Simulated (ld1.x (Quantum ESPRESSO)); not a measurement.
## Building the PAW potential for tin (Sn) (BP86, scalar-relativistic).

| Property | Result |
| --- | --- |
| Element | Sn |
| Generator | ld1.x (Quantum ESPRESSO) 7.5 |
| Type | PAW |
| Functional | BP86 |
| Relativity | scalar-relativistic |
| Frozen core | [Kr] |
| Valence charge | 14 |
| Reference configuration | 4d10 5s2 5p1 (charge +1) |
| Partial waves | 5s (bound): rcut 1.35, rcutus 1.80 bohr; 5s channel at -0.75 Ry: rcut 1.35, rcutus 1.80 bohr; 5p (bound): rcut 1.35, rcutus 1.75 bohr; 5p channel at 3.4 Ry: rcut 1.35, rcutus 1.75 bohr; 4d (bound): rcut 1.05, rcutus 1.30 bohr; 4d channel at -2.1 Ry: rcut 1.05, rcutus 1.30 bohr |
| Local potential | all-electron potential smoothed inside 1.55 bohr (lloc = -1) |
| Core correction | a·sin(br)/r model core, default radius (ld1.x builds one for every PAW set, though the input has nlcc=.false.) |
| Augmentation charge | PSQ, inside the norm-conserving radii |

Does the generator finish with these settings?

No. ld1.x (Quantum ESPRESSO) 7.5 stopped with "run_pseudo: Errors in PS-KS equation": the pseudo-atom solver did not find the valence states with the expected number of nodes, which is the usual sign of a ghost state. Before that it printed "Warning: n=2, l=1 expected 0 nodes, found 1".

The calculation behind this lasted 0.66 s of wall time on one thread (processor not recorded).
